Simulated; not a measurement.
Series: 29-atom H-ended SiGe nanodots. Isolated molecules, 0 K electronic values unless said otherwise. Each species was relaxed from one start; no search for lower structures was made at this level. All members: neutral, multiplicity 1. Level: PBE-D3(BJ)/def2-SVP.  The sites of the replaced atoms aren't shown; other arrangements give other values. The removal energy is E(N − 1 electrons) − E(N electrons) at the parent's geometry; ε(HOMO) is measured against the vacuum level.

```json
[
 {"species": "Si10Ge19H36 nanodot, form with Ge on sites drawn at random", "−ε(HOMO) (eV)": "6.00", "vertical ionisation energy (Delta-SCF) (eV)": "7.32"},
 {"species": "Si24Ge5H36 nanodot, Ge core", "−ε(HOMO) (eV)": "6.05", "vertical ionisation energy (Delta-SCF) (eV)": "7.41"},
 {"species": "Si21Ge8H36 nanodot, form with Ge on sites drawn at random", "−ε(HOMO) (eV)": "6.13", "vertical ionisation energy (Delta-SCF) (eV)": "withheld"},
 {"species": "Si25Ge4H36 nanodot, form with Ge on sites drawn at random", "−ε(HOMO) (eV)": "6.14", "vertical ionisation energy (Delta-SCF) (eV)": "7.48"},
 {"species": "Si28Ge1H36 nanodot, Ge core", "−ε(HOMO) (eV)": "6.17", "vertical ionisation energy (Delta-SCF) (eV)": "7.52"},
 {"species": "Si29H36 nanodot", "−ε(HOMO) (eV)": "6.21", "vertical ionisation energy (Delta-SCF) (eV)": "7.55"}
]
```

### Question
Fit vertical ionisation energy (Delta-SCF) = a + b·x to the 5 complete rows by least squares, with x = −ε(HOMO) in eV. Give a, b and the rms residual, and predict the withheld value.

### Answer
Means of the 5 rows: x̄ = 6.114, ȳ = 7.456 eV. Σ(x − x̄)² = 0.03012 and Σ(x − x̄)(y − ȳ) = 0.03168, so b = 1.052 and a = ȳ − b·x̄ = 1.024 eV. The rms residual is 0.013 eV. At x = 6.13 the line gives 7.47 eV. The run for Si21Ge8H36 nanodot, form with Ge on sites drawn at random gave 7.46 eV, so the line is off by 0.01 eV, within twice the rms residual.

Codes: unnamed code.
